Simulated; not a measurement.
Calculated with an electronic-structure code (gas phase, PBE0-D4/def2-TZVP geometries, no zero-point term in ΔE). CCSD(T)/CBS is the MP2 limit (def2-TZVPP, def2-QZVPP) plus CCSD(T) − MP2 in def2-TZVPP, frozen cores. Functionals use def2-TZVPP. B3LYP here is the variant with VWN-RPA as its local correlation; programs differ in this. Elements past krypton have def2 core potentials. For Sb, Se outer-core shells are correlated without core-valence functions, which leaves a few kJ/mol of doubt a bond. Scalar relativity is left out up to krypton. One conformer a species, not always the lowest.

Consider the cleavage of the Si–Sb bond: `C[SiH]([SiH3])[SbH2]` + H₂Se → `C[SiH]([SiH3])[SeH]` + stibine.

```json
{"level": "PBE-D4", "ΔE (kJ/mol)": "-20.2", "difference from CCSD(T)/CBS": "2.1"}
{"level": "r2SCAN-D4", "ΔE (kJ/mol)": "-25.5", "difference from CCSD(T)/CBS": "-3.2"}
{"level": "PBE0-D4", "ΔE (kJ/mol)": "-22.0", "difference from CCSD(T)/CBS": "0.3"}
{"level": "B3LYP-D4", "ΔE (kJ/mol)": "-24.1", "difference from CCSD(T)/CBS": "-1.8"}
{"level": "ωB97X-V", "ΔE (kJ/mol)": "-27.1", "difference from CCSD(T)/CBS": "-4.8"}
{"level": "ωB97M-V", "ΔE (kJ/mol)": "-27.2", "difference from CCSD(T)/CBS": "-4.9"}
{"level": "B2PLYP", "ΔE (kJ/mol)": "-26.4", "difference from CCSD(T)/CBS": "-4.1"}
{"level": "PBE", "ΔE (kJ/mol)": "-22.1", "difference from CCSD(T)/CBS": "0.2"}
{"level": "r2SCAN", "ΔE (kJ/mol)": "-26.2", "difference from CCSD(T)/CBS": "-3.9"}
{"level": "PBE0", "ΔE (kJ/mol)": "-24.0", "difference from CCSD(T)/CBS": "-1.7"}
{"level": "B3LYP", "ΔE (kJ/mol)": "-27.0", "difference from CCSD(T)/CBS": "-4.7"}
{"level": "HF/def2-TZVPP", "ΔE (kJ/mol)": "-34.8", "difference from CCSD(T)/CBS": "-12.5"}
{"level": "MP2/def2-TZVPP", "ΔE (kJ/mol)": "-24.1", "difference from CCSD(T)/CBS": "-1.8"}
{"level": "SCS-MP2/def2-TZVPP", "ΔE (kJ/mol)": "-26.6", "difference from CCSD(T)/CBS": "-4.3"}
{"level": "CCSD/def2-TZVPP", "ΔE (kJ/mol)": "-26.5", "difference from CCSD(T)/CBS": "-4.2"}
{"level": "CCSD(T)/def2-TZVPP", "ΔE (kJ/mol)": "-25.0", "difference from CCSD(T)/CBS": "-2.7"}
{"level": "HF/def2-QZVPP", "ΔE (kJ/mol)": "-34.6", "difference from CCSD(T)/CBS": "-12.3"}
{"level": "MP2/def2-QZVPP", "ΔE (kJ/mol)": "-22.4", "difference from CCSD(T)/CBS": "-0.1"}
{"level": "SCS-MP2/def2-QZVPP", "ΔE (kJ/mol)": "-25.0", "difference from CCSD(T)/CBS": "-2.7"}
{"level": "HF/CBS(def2)", "ΔE (kJ/mol)": "-34.5", "difference from CCSD(T)/CBS": "-12.2"}
{"level": "MP2/CBS(def2)", "ΔE (kJ/mol)": "-21.4", "difference from CCSD(T)/CBS": "0.9"}
{"level": "CCSD/CBS(def2)", "ΔE (kJ/mol)": "-23.8", "difference from CCSD(T)/CBS": "-1.5"}
{"level": "CCSD(T)/CBS", "ΔE (kJ/mol)": "-22.3", "difference from CCSD(T)/CBS": "0"}
```

Largest T1 diagnostic among the species: 0.014.

In def2-TZVPP, CCSD(T) changes the Hartree–Fock value by +9.8 kJ/mol (the triples alone add +1.5 kJ/mol) and MP2 changes it by +10.7 kJ/mol.

CCSD(T)/CBS has its own doubt, a few kJ/mol and more with outer-core shells, so smaller differences from it don't rank the levels.

Wall times of runs on species here (3 to 13 atoms): PBE-D4/def2-TZVPP single point (4 runs), 0.4 to 6 s each; r2SCAN-D4/def2-TZVPP single point (4 runs), 0.75 to 12 s each; PBE0-D4/def2-TZVP vibrational analysis (3 runs), 3.5 s to 5.2 min each; wB97M-V/def2-TZVPP single point (4 runs), 1.6 to 31 s each; PBE0-D4/def2-TZVP relaxation (4 runs), 1.9 to 65 s each; CCSD(T)/def2-TZVPP single point (4 runs), 1.4 s to 10 min each. They ran on 2 to 4 threads of various AMD EPYC and Arm Neoverse processors (where recorded). Some hosts were shared with other jobs. The program was a development build.
